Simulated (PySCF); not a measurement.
Bonds (- single, = double, # triple, : aromatic): C1#C2, C2-C3, C3:C4, C4:N5, N5-C6, C6-C7, N5:C8, C8:P9, P9:C3. C1 carries H10; C4 carries H11; C6 carries H12, H13; C7 carries H14, H15, H16; C8 carries H17.

[PySCF 2.14.0 with density-fitted response routines: GFN2-xTB geometry; shielding tensors at PBE0/pcSseg-1 (GIAO); rapidly exchanging positions averaged; no solvent model; one conformer; non-relativistic Hamiltonian]

References, each an isolated molecule treated in the same way: $^{13}$C vs TMS.

Problem. Do the $^{13}$C shifts follow the atomic charges (in e)? Tabulate both.

Solution. 
```csv
atoms,hybridisation,δ (ppm),σ para (ppm),Hirshfeld,IAO,Mulliken,ESP-fitted
C8,sp2,158.7,-229,-0.08,-0.34,-0.14,-0.28
C4,sp2,140.0,-208,-0.01,-0.08,+0.31,-0.38
C3,sp2,133.9,-221,-0.09,-0.27,-0.69,+0.22
C1,sp,89.7,-163,-0.13,-0.26,-0.40,-0.41
C2,sp,84.3,-138,-0.06,-0.02,+0.50,-0.05
C6,sp3,50.7,-109,-0.00,-0.15,-0.04,+0.18
C7,sp3,21.5,-82,-0.12,-0.43,-0.27,-0.25
```

Correlation coefficients of δ with charge over these carbons: Hirshfeld +0.11, IAO +0.15, Mulliken -0.02, ESP-fitted -0.14; with the paramagnetic shielding -0.99. With so few points, grouped by hybridisation, these coefficients are fragile. Charge is one influence among several: hybridisation and low-lying excitations act through the paramagnetic term.

Shifts are as computed. Against solution values, carbons near 30 ppm lie about +3 ppm off and those near 130 ppm about +5 ppm. Of 1211 compounds with measured shifts, 218 miss one by over three times the rms of a fit or turn the order of signals round; such compounds aren't used in these exercises.

The PBE0/pcSseg-1 NMR shielding run behind this (17 atoms in its input) took 33 s (wall time) on one thread of Arm Neoverse V2, with a peak memory of 0.88 GiB. The host was shared with other jobs.
